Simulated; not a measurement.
Frontier orbitals of CH3F2GaO, SMILES `C[O][Ga]([F])[F]`.

The species carries charge 0 and has multiplicity 1. Correlated methods include outer-core shells of Ga, which these sets cover unevenly. Scalar relativity is left out up to krypton. All single points use the PBE0-D4/def2-TZVP geometry. It is one conformer, not always the lowest. Basis def2-TZVPP.

| functional | HOMO (eV) | LUMO (eV) | gap (eV) |
| --- | --- | --- | --- |
| PBE | -7.17 | -2.68 | 4.49 |
| r2SCAN | -7.50 | -2.36 | 5.14 |
| B97M-V | -7.59 | -2.57 | 5.02 |
| PBE0 | -8.74 | -1.68 | 7.06 |
| ωB97M-V | -11.15 | 0.25 | 11.40 |

From PBE to PBE0 the HOMO moves by −1.57 eV and the LUMO by +1.01 eV, and with ωB97M-V by −3.98 and +2.94 eV, so the gap grows from 4.49 to 11.41 eV with exact exchange. A positive LUMO is unbound and depends on the basis.

Wall-clock times of runs on this molecule (8 atoms): PBE0-D4/def2-TZVPP single point, 7 s; PBE0-D4/def2-TZVP vibrational analysis, 5.2 min. They ran on 4 threads (processor not recorded). The program was a development build.
